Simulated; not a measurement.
Input (RPA@PBE/cc-pVQZ):

Input:
```yaml
crystal:
  periodic: [false, false, false]
  atoms:
    - {symbol: C, position_ang: [-0.00000000, -0.00000000, -1.28727137]}
    - {symbol: C, position_ang: [0.00000000, 0.00000000, 0.00000000]}
    - {symbol: C, position_ang: [0.00000000, 0.00000000, 1.28727137]}
basis:
  gaussian:
    orbitals: cc-pVQZ
hamiltonian:
  xc: pbe
magnetization: {spin_polarized: false}
correlation: {method: rpa, electrons: outside_noble_gas}
```

Output:

```
WARN dft: RAYON_NUM_THREADS=1 ignored (pool sized by the plan → 1); use --threads N
Functional definition: PBE
integrals: 0.19 GiB planned
992 factors; integrals over basis functions are off by at most 5.6e-4 eV
mean field: 0.63 GiB planned
mean field evaluation 1: about -3096.0767 eV, gradient 4.5e1 eV
mean field evaluation 2: about -3096.0771 eV, gradient 4.5e1 eV
mean field evaluation 4: about -3099.9759 eV, gradient 1.4e1 eV
mean field evaluation 8: about -3100.4627 eV, gradient 2.0e-1 eV
mean field evaluation 16: about -3100.4628 eV, gradient 7.2e-6 eV
mean field -3100.46275293 eV, -113.9399046011 hartree, gradient 6.5e-6 eV, S^2 0.000000; 0 other end points of the search recorded, 0 dependent functions left out
3 core orbitals not correlated
reference -3084.77155748 eV, -113.3632638043 hartree; 6, 6 occupied and 156, 156 virtual orbitals, 992 factors
Total energy: -3104.17543846 eV, -114.0763432776 hartree
```
